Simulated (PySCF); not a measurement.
Below is a simulated gas-phase Cl 2p photoelectron spectrum of `F[C](F)(F)[Ge]([Cl])([Cl])[C](F)(F)F` (Ge(CF3)2Cl2).

Every computed line was given a Gaussian of 1.0 eV full width at half maximum and an area set by the number of equivalent atoms (split 2:1 within a doublet); the highest printed point is 100. Method: delta-SCF UKS SCAN, pcX-2 on the ionised atom, pcseg-1 elsewhere, spin-free X2C in PySCF 2.14.0.

binding energy (eV), intensity and a bar:
```
    205.2          0 
    205.3          1 
    205.4          1 
    205.5          3 #
    205.6          5 #
    205.7          8 ##
    205.8         14 ####
    205.9         22 ######
    206.0         32 #########
    206.1         44 #############
    206.2         58 #################
    206.3         72 ######################
    206.4         85 ##########################
    206.5         95 ############################
    206.6        100 ##############################
    206.7        100 ##############################
    206.8         94 ############################
    206.9         84 #########################
    207.0         71 #####################
    207.1         58 #################
    207.2         45 #############
    207.3         34 ##########
    207.4         26 ########
    207.5         22 ######
    207.6         21 ######
    207.7         23 #######
    207.8         28 ########
    207.9         34 ##########
    208.0         40 ############
    208.1         45 ##############
    208.2         49 ###############
    208.3         50 ###############
    208.4         49 ###############
    208.5         45 #############
    208.6         39 ############
    208.7         32 ##########
    208.8         25 #######
    208.9         18 #####
    209.0         13 ####
    209.1          8 ##
    209.2          5 ##
    209.3          3 #
    209.4          2 
    209.5          1 
    209.6          0 
    209.7          0
```

Question: Count the maxima, the lines and the sites behind this envelope.

Answer: The curve has 2 maxima (at 206.6 and 208.3 eV). Under it lie 2 lines from 1 inequivalent chlorine site, drawn as a 2p3/2, 2p1/2 pair.

Question: Decompose the envelope and assign each component. Bonds: Ge1–C2, Ge1–C6, Ge1–Cl10, Ge1–Cl11, C2–F3, C2–F4, C2–F5, C6–F7, C6–F8, C6–F9.

Answer: 
| position (eV) | relative area | line | atoms | environment |
| --- | --- | --- | --- | --- |
| 206.65 | 1.33 | Cl 2p3/2 | Cl10/Cl11 | chlorine bonded to Ge |
| 208.30 | 0.67 | Cl 2p1/2 | Cl10/Cl11 | chlorine bonded to Ge |

Question: What are the centre and the root-mean-square width of the whole band?

Answer: The area-weighted mean of the lines is 207.20 eV. Their own spread about it is 0.78 eV (rms) and each Gaussian has σ = 1.0/2.355 = 0.42 eV; the variances add, which gives 0.89 eV.

Shake-up satellites, vibrational structure and lifetime widths aren't simulated. Atoms equivalent by their bonding share one computed value, that of the first of them. Spin–orbit coupling isn't in the SCF: each 2p doublet comes from a relaxed spin-free hole plus a matrix of the shell (mean-field spin–orbit coupling and the ground-state 2p splitting), with 2p3/2 averaged over its two sublevels. 2p1/2 minus 2p3/2 (ligand field included): Cl 1.65 eV. Geometry: PBE0-D3(BJ)/def2-SVP; no solvent, vibrations or thermal averaging.

Timing: the PySCF run behind this (11 atoms in its input) took 43 s (wall time) on one thread of Arm Neoverse V2, with a peak memory of 0.81 GiB. The host was shared with other jobs.
